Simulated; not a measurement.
Results of a calculation; reference values are marked as such.
Problem. These are the eigenvalues of the occupied orbitals of an atom or ion with whole-number occupations (hartree). Level of theory: non-relativistic Kohn-Sham, PBE, spin-polarised, spherical densities, point nucleus (a radial shooting solver on a logarithmic mesh with Libxc functionals).

| orbital | eigenvalue |
|---|---|
| 1s up | -4528.275 |
| 1s down | -4528.274 |
| 2s up | -911.9305 |
| 2s down | -911.8538 |
| 2p up | -889.2870 |
| 2p down | -889.2276 |
| 3s up | -331.1854 |
| 3s down | -331.1375 |
| 3p up | -320.4530 |
| 3p down | -320.4087 |
| 3d up | -300.8947 |
| 3d down | -300.8357 |
| 4s up | -165.0811 |
| 4s down | -164.9134 |
| 4p up | -160.1033 |
| 4p down | -159.9325 |
| 4d up | -151.3460 |

Which element is it, and in what charge state? The configuration may be excited. Open shells, if any, are filled with parallel spins first.

Solution. Z = 100, fermium, charge +63: Fm63+ in [Kr] 4d1. The list shows which subshells hold electrons but not how many an open one holds; the 1s level, -4528.3 hartree, gives Z - s = 95.2 by -(Z - s)^2/2, which with screening narrows Z to a few neighbours, and the depths of the outer levels then fix element, charge and occupations together.

Cost: the run behind this needed 0.12 s of wall time on one thread (processor not recorded).
